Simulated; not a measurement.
Results of a calculation; reference values are marked as such.
All-electron atom: the californium ion Cf0.125+ in [Rn] 5f10 7s(up 1, down 0.875) (fractional occupations, a model configuration).

Code: a radial shooting solver on a logarithmic mesh with Libxc functionals. Model: scalar-relativistic Kohn-Sham, PBEsol, spin-polarised, spherical densities, point nucleus; open shells are filled with parallel spins first (spin-orbit coupling, left out, can overturn this in heavy ions).

Energy parts (hartree):
| part | energy |
|---|---|
| total | -32938.0740 |
| kinetic | 40004.6989 |
| electron-nucleus | -84563.1930 |
| Hartree | 12143.1321 |
| exchange-correlation | -522.7119 |

Orbitals (lengths in bohr, moments of r in powers of bohr; <r^-3> diverges for s and p1/2; r(90%) holds 90 % of the orbital's charge):
| orbital | occ. | eigenvalue (hartree) | <r> | r(90%) | <r^-3> |
|---|---|---|---|---|---|
| 1s up | 1 | -4990.336 | 0.01237 | 0.0231 | - |
| 1s down | 1 | -4990.336 | 0.01237 | 0.0231 | - |
| 2s up | 1 | -956.3593 | 0.05190 | 0.0814 | - |
| 2s down | 1 | -956.3585 | 0.05190 | 0.0814 | - |
| 2p up | 3 | -774.0754 | 0.04936 | 0.0809 | 62510 |
| 2p down | 3 | -774.0746 | 0.04936 | 0.0809 | 62510 |
| 3s up | 1 | -246.2544 | 0.1342 | 0.197 | - |
| 3s down | 1 | -246.2359 | 0.1342 | 0.197 | - |
| 3p up | 3 | -196.4592 | 0.1401 | 0.210 | 15550 |
| 3p down | 3 | -196.4397 | 0.1401 | 0.210 | 15550 |
| 3d up | 5 | -157.7486 | 0.1279 | 0.198 | 1622 |
| 3d down | 5 | -157.7331 | 0.1278 | 0.198 | 1622 |
| 4s up | 1 | -64.98765 | 0.2887 | 0.413 | - |
| 4s down | 1 | -64.97516 | 0.2887 | 0.413 | - |
| 4p up | 3 | -48.78505 | 0.3141 | 0.453 | 4229 |
| 4p down | 3 | -48.77425 | 0.3141 | 0.453 | 4228 |
| 4d up | 5 | -34.05289 | 0.3248 | 0.479 | 407.1 |
| 4d down | 5 | -34.04085 | 0.3247 | 0.479 | 407.0 |
| 4f up | 7 | -18.96264 | 0.3157 | 0.485 | 93.35 |
| 4f down | 7 | -18.94436 | 0.3156 | 0.485 | 93.35 |
| 5s up | 1 | -14.84113 | 0.5890 | 0.830 | - |
| 5s down | 1 | -14.78425 | 0.5882 | 0.829 | - |
| 5p up | 3 | -9.68965 | 0.6675 | 0.948 | 1072 |
| 5p down | 3 | -9.61738 | 0.6665 | 0.947 | 1077 |
| 5d up | 5 | -4.70783 | 0.7738 | 1.12 | 86.01 |
| 5d down | 5 | -4.62346 | 0.7727 | 1.12 | 86.49 |
| 6s up | 1 | -2.13335 | 1.298 | 1.85 | - |
| 6s down | 1 | -2.05689 | 1.305 | 1.86 | - |
| 6p up | 3 | -0.94128 | 1.651 | 2.40 | 160.4 |
| 6p down | 3 | -0.88697 | 1.672 | 2.44 | 154.4 |
| 5f up | 7 | -0.21302 | 1.188 | 1.93 | 9.686 |
| 7s up | 1 | -0.17495 | 3.825 | 5.65 | - |
| 7s down | 0.875 | -0.16480 | 3.912 | 5.78 | - |
| 5f down | 3 | -0.13300 | 1.228 | 2.02 | 9.419 |

The highest occupied level is 5f down at -3.619 eV. The density falls to 0.001 e/bohr^3 at r = 4.99 bohr. Summed over all electrons, <r^2> = 87.24 bohr^2, which gives a Langevin (diamagnetic) susceptibility term of -69.1 x 10^-6 cm^3/mol. Spin moment in Bohr magnetons: 4.125.

Run time: the run behind this took 0.54 s on one thread (processor not recorded).
